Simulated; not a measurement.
Species: Fr3+. Configuration: [Hg] 6p4.

All-electron calculation, scalar-relativistic Kohn-Sham, PBE, spin-polarised, spherical densities, finite nucleus; open shells are filled with parallel spins first (spin-orbit coupling, left out, can overturn this in heavy ions); Fermi nuclear charge, rms radius 5.6951 fm. Program: a radial shooting solver on a logarithmic mesh with Libxc functionals.

Energy parts (eV):
| part | energy |
|---|---|
| total | -659775.58 |
| kinetic | 758932.26 |
| electron-nucleus | -1654368.19 |
| Hartree | 247276.78 |
| exchange-correlation | -11616.44 |

Orbitals (lengths in bohr, moments of r in powers of bohr; <r^-3> diverges for s and p1/2; r(max) is where P^2 peaks):
\begin{tabular}{lrrrrr}
orbital & occ. & eigenvalue (eV) & <1/r> & r(max) & <r^-3> \\ \hline
1s up & 1 & -101337.2 & 111.3 & 0.008955 & - \\
1s down & 1 & -101337.1 & 111.3 & 0.008955 & - \\
2s up & 1 & -18563.68 & 26.21 & 0.05254 & - \\
2s down & 1 & -18563.65 & 26.21 & 0.05254 & - \\
2p up & 3 & -15704.31 & 22.50 & 0.04426 & 37590 \\
2p down & 3 & -15704.27 & 22.50 & 0.04426 & 37590 \\
3s up & 1 & -4600.583 & 9.697 & 0.1483 & - \\
3s down & 1 & -4600.546 & 9.697 & 0.1483 & - \\
3p up & 3 & -3794.245 & 8.639 & 0.1497 & 8921 \\
3p down & 3 & -3794.204 & 8.639 & 0.1497 & 8921 \\
3d up & 5 & -3032.103 & 8.065 & 0.1221 & 1039 \\
3d down & 5 & -3032.064 & 8.065 & 0.1221 & 1039 \\
4s up & 1 & -1134.330 & 4.207 & 0.3317 & - \\
4s down & 1 & -1134.268 & 4.207 & 0.3317 & - \\
4p up & 3 & -870.2636 & 3.747 & 0.3519 & 2270 \\
4p down & 3 & -870.1988 & 3.747 & 0.3519 & 2270 \\
4d up & 5 & -583.5560 & 3.380 & 0.3561 & 237.7 \\
4d down & 5 & -583.4836 & 3.381 & 0.3561 & 237.7 \\
4f up & 7 & -272.3433 & 3.019 & 0.3142 & 51.10 \\
4f down & 7 & -272.2641 & 3.019 & 0.3142 & 51.11 \\
5s up & 1 & -249.5433 & 1.841 & 0.7040 & - \\
5s down & 1 & -249.3725 & 1.841 & 0.7040 & - \\
5p up & 3 & -171.5141 & 1.589 & 0.7823 & 485.3 \\
5p down & 3 & -171.3467 & 1.590 & 0.7825 & 485.4 \\
5d up & 5 & -85.4791 & 1.274 & 0.9064 & 38.44 \\
5d down & 5 & -85.1606 & 1.279 & 0.9060 & 38.70 \\
6s up & 1 & -55.2473 & 0.7583 & 1.566 & - \\
6s down & 1 & -53.7863 & 0.7647 & 1.555 & - \\
6p up & 3 & -37.5542 & 0.6164 & 1.870 & 74.15 \\
6p down & 1 & -35.9006 & 0.6157 & 1.863 & 74.43 \\
\end{tabular}

The highest occupied level is 6p down at -35.901 eV. For comparison, the ionisation energy in NIST's Atomic Spectra Database is 39 eV (theoretical). In exact Kohn-Sham theory the highest level is minus the ionisation energy, but local and semilocal functionals leave it too shallow, through self-interaction and a potential that decays too fast; potentials with the right tail come closer. Summed over all electrons, <r^2> = 49.99 bohr^2, which gives a Langevin (diamagnetic) susceptibility term of -39.6 x 10^-6 cm^3/mol. The spin density at the nucleus is -17.46 e/bohr^3 (1s -1.64, 2s 0.54, 3s 0.58, 4s 0.32, 5s 1.29, 6s -18.55).

The calculation behind this took 0.43 s of wall time on one thread (processor not recorded).
